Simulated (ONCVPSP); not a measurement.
**Building the ONCV potential for At (PBE, scalar-relativistic).**

```
Element                 : At (Z = 85)
Generator               : ONCVPSP 4.0.1
Type                    : optimised norm-conserving Vanderbilt (ONCV)
Functional              : PBE
Relativity              : scalar-relativistic
Frozen core             : [Kr] 4d10 4f14 5s2
Valence charge          : 23
Reference configuration : 5p6 5d10 6s1 6p6
Partial waves           : 6s: rc 1.45 bohr, ncon 4, nbas 7, qcut 3.5 1/bohr, 2 projectors, debl 2.2 Ha; 5p+6p: rc 1.55 bohr, ncon 3, nbas 7, qcut 10.9 1/bohr, 2 projectors; 5d: rc 1.60 bohr, ncon 3, nbas 7, qcut 9.2 1/bohr, 1 projector; f scattering state at 0.13 Ha: rc 1.45 bohr, ncon 4, nbas 8, qcut 6.7 1/bohr, 2 projectors, debl 3.1 Ha
Local potential         : polynomial inside 1.00 bohr (lpopt 5, dvloc0 3 Ha)
Core correction         : polynomial model core, fcfact 0.55
```

All-electron outer shells of the reference configuration (PBE, scalar-relativistic, ld1.x):

```json
{"shell": "4f", "level (eV)": "-196.21", "outermost node (bohr)": "–", "outermost maximum (bohr)": "0.33"}
{"shell": "5s", "level (eV)": "-188.21", "outermost node (bohr)": "0.43", "outermost maximum (bohr)": "0.74"}
{"shell": "5p", "level (eV)": "-118.49", "outermost node (bohr)": "0.46", "outermost maximum (bohr)": "0.82"}
{"shell": "5d", "level (eV)": "-41.17", "outermost node (bohr)": "0.49", "outermost maximum (bohr)": "0.96"}
{"shell": "6s", "level (eV)": "-20.31", "outermost node (bohr)": "0.93", "outermost maximum (bohr)": "1.70"}
{"shell": "6p", "level (eV)": "-7.29", "outermost node (bohr)": "1.07", "outermost maximum (bohr)": "2.16"}
```

**Question.** Does this generation succeed?

**Answer.** No. ONCVPSP 4.0.1 stopped with "optimize: ERROR ps0norm > uunorm, code will stop": the continuity conditions at rc already need more norm inside rc than the all-electron wave has, so norm conservation cannot be met. It happened in the s channel.

Timing: the ONCVPSP run behind this lasted 0.2 s of wall time on one thread (processor not recorded). Command: `oncvpsp.x < At.dat > At.out`.
